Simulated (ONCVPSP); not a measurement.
**PBE ONCV dataset for Al, scalar-relativistic all-electron reference.**

The input file (ONCVPSP 4.0.1):

```
# ATOM AND REFERENCE CONFIGURATION
# atsym  z   nc   nv     iexc    psfile
  Al 13.00    1    4        4      upf
#
#   n    l    f
    1    0    2.00
    2    0    2.00
    2    1    6.00
    3    0    2.00
    3    1    1.00
#
# PSEUDOPOTENTIAL AND OPTIMIZATION
# lmax
    2
#
#   l,   rc,      ep,       ncon, nbas, qcut
    0    0.95    0.00    4    7   10.80
    1    0.90    0.00    4    7   18.70
    2    1.00    0.16    4    7    8.30
#
# LOCAL POTENTIAL
# lloc, lpopt,  rc(5),   dvloc0
    2    5    1.00    0.00
#
# VANDERBILT-KLEINMAN-BYLANDER PROJECTORs
# l, nproj, debl
    0    2    2.50
    1    2    1.60
    2    0    4.00
#
# MODEL CORE CHARGE
# icmod, fcfact, rcfact
    3    1.50    1.15
#
# LOG DERIVATIVE ANALYSIS
# epsh1, epsh2, depsh
   -5.00    5.00    0.04
#
# OUTPUT GRID
# rlmax, drl
    6.00    0.01
#
# TEST CONFIGURATIONS
# ncnf
    4
# nvcnf
#   n    l    f
    4
    2    0    2.00
    2    1    6.00
    3    0    2.00
    3    1    0.00
#
    4
    2    0    2.00
    2    1    6.00
    3    0    1.00
    3    1    0.00
#
    4
    2    0    2.00
    2    1    6.00
    3    0    0.00
    3    1    0.00
#
    4
    2    0    2.00
    2    1    6.00
    3    0    2.00
    3    1    0.50
#
```

Command:

```bash
oncvpsp.x < Al.dat > Al.out
```

The program printed (shortened: citation, most of the input echo, consistency checks and plot data are left out):

```
ONCVPSP  (Optimized Norm-Conservinng Vanderbilt PSeudopotential)
scalar-relativistic version 4.0.1

test_data: rc < rc(lloc) for l = 0.  Not allowed.
test_data: rc < rc(lloc) for l = 1.  Not allowed.
ERROR: test_data found   2 ERROR; stopping
```

The run stopped because the input breaks a rule of the program: no channel may have a smaller radius than the local channel.

The run took about 0.01 s on one core of a shared server CPU.
